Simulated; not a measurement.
The numbers below are computed, except where a source is named.
Ionisation ladder of gold, from Au66+ to Au78+. Each ion is in the ground configuration listed by NIST, and IE = E(next ion) - E(this ion), with E = 0 for the bare nucleus. Code: a radial shooting solver on a logarithmic mesh with Libxc functionals. Model: scalar-relativistic Kohn-Sham, PBE, spin-unpolarised, spherical densities, point nucleus.

species  configuration  E (hartree)  IE, Delta-SCF (eV)  -e(HOMO) (eV)  HOMO  <r> HOMO (bohr)  IE, NIST (eV)    kind  error (eV)
Au66+     [Ne] 3s2 3p1  -13681.5009              7555.9         7490.5    3p            0.167           7910  theory      -354.1
Au67+         [Ne] 3s2  -13403.8273              8245.3         8181.2    3s            0.169           8210  theory       +35.3
Au68+         [Ne] 3s1  -13100.8190              8379.2         8314.3    3s            0.168           8360  theory       +19.2
Au69+             [Ne]  -12792.8899             18600.0        18422.5    2p           0.0630          18040  theory      +560.0
Au70+     [He] 2s2 2p5  -12109.3543             18974.7        18795.6    2p           0.0627          18400  theory      +574.7
Au71+     [He] 2s2 2p4  -11412.0483             19351.1        19170.7    2p           0.0623          18790  theory      +561.1
Au72+     [He] 2s2 2p3  -10700.9074             19728.9        19547.4    2p           0.0619          19150  theory      +578.9
Au73+     [He] 2s2 2p2   -9975.8844               20107        19925.0    2p           0.0616          21470  theory     -1362.8
Au74+     [He] 2s2 2p1   -9236.9573               20485          20303    2p           0.0613          21920  theory     -1434.9
Au75+         [He] 2s2   -8484.1427               22589          22430    2s           0.0683          22500  theory       +89.4
Au76+         [He] 2s1   -7653.9979               22911          22756    2s           0.0681        22868.1  theory       +43.4
Au77+             [He]   -6812.0174               92037          91345    1s           0.0168        91515.8  theory      +520.8
Au78+              1s1   -3429.7355               93328          92718    1s           0.0167        93254.6  theory       +73.2

Reference values: NIST Atomic Spectra Database (exp. = measured, semi-emp. = semi-empirical, theory = theoretical value adopted there). The ionisation energy per charge of the ion left behind rises most, in proportion, at Au77+ ([He]), from 297.55 to 1180.0 eV. Spin polarisation and multiplet splitting are left out, so open shells lie too high by an amount that depends on their filling. Spin-orbit splitting is averaged out at the scalar-relativistic level. Nuclear size, the Breit interaction and QED, all absent here, shift the 1s and 2s values of heavy ions.

Beside tabulated values, note that spin-unpolarised runs miss the spin-polarisation part of the exchange energy of open shells.

Time and hardware: 13 timed runs behind this took 0.04 to 0.09 s of wall time each (median 0.06 s), on one thread (processor not recorded).
